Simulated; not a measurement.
Reaction (ligand exchange at the Sn–O bond): `C[O][SnH]([F])[O][SiH3]` + NH₃ → `[NH2][SnH]([F])[O][SiH3]` + CH₃OH

Computed with an electronic-structure code on PBE0-D4/def2-TZVP structures; ΔE is electronic, products minus reactants. CCSD(T)/CBS adds triple-zeta CCSD(T) − MP2 to the extrapolated MP2 energy (def2 sets, frozen cores). This one scheme is used for every species. DFT in def2-TZVPP. def2 core potentials past Kr. For Sn outer-core shells are correlated without core-valence functions, which leaves a few kJ/mol of doubt a bond. Each species was taken in one conformer, which may not be the lowest.

```
                   species  ωB97M-V energy (Eh)
 `C[O][SnH]([F])[O][SiH3]`           -796.45908
                       NH₃            -56.55141
`[NH2][SnH]([F])[O][SiH3]`           -737.28518
                     CH₃OH           -115.71773
```

(1) Work out ΔE.

Largest T1 diagnostic among the species: 0.014.

## Answers

(1) ΔE = (-737.28518) + (-115.71773) − (-796.45908) − (-56.55141) = 0.00758 Eh = +4.8 kcal/mol. CCSD(T)/CBS gives +5.5 kcal/mol.

The D4 term adds +1.0 kcal/mol with B3LYP and +0.6 kcal/mol with PBE0; it sums over pairs of atoms, weighted by their polarisabilities, and B3LYP, whose exchange is more repulsive, gets the larger term.

B3LYP here is the variant with VWN-RPA as its local correlation; programs differ in this.

Wall times of runs on species here (4 to 13 atoms): B97M-V/def2-TZVPP single point (2 runs), 1.2 to 4.3 s each on 2 threads; PBE0-D4/def2-TZVP relaxation (4 runs), 2.4 s to 2.7 min each on 2 threads, plus one NVIDIA H100 GPU for 2 of the runs. The processor was AMD EPYC 7R13 (where recorded). Some hosts and some GPUs were shared with other jobs. The program was a development build.
